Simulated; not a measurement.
Harmonic frequencies (cm⁻¹) at PBE0-D4/def2-TZVP from the program: 94, 126, 126, 190, 247, 248, 401, 478, 505, 576, 615, 885, 917, 2218, 2248.

Q: Which molecule is it?
A. `F[Si]([SiH2])(Cl)Cl`•
B. `[F][Ga][O][SiH3]`•
C. `F[SiH](Cl)[SiH]Cl`•
D. `[CH3][Ga][SH]`•

A: A.

Wall times of runs on species here: PBE0-D4/def2-TZVP vibrational analysis (4 runs), 48 s to 2.6 min each. They ran on 4 threads of Arm Neoverse V1 or Intel Xeon 6975P-C (where recorded). Some shared hosts; development build.
